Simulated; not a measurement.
Input:

Input:
```yaml
crystal:
  periodic: [false, false, false]
  atoms:
    - {symbol: Zn, position_ang: [-0.00000000, -0.00000000, -1.70988717]}
    - {symbol: Zn, position_ang: [0.00000000, 0.00000000, 1.70988717]}
basis:
  gaussian:
    orbitals: def2-TZVP
hamiltonian:
  xc: {name: PBE0}
relax: {f_tol: 0.003, max_steps: 100}
```

What final total energy does it print?

-3558.29052 Eh (PBE0/def2-TZVP). The basis has 96 functions.
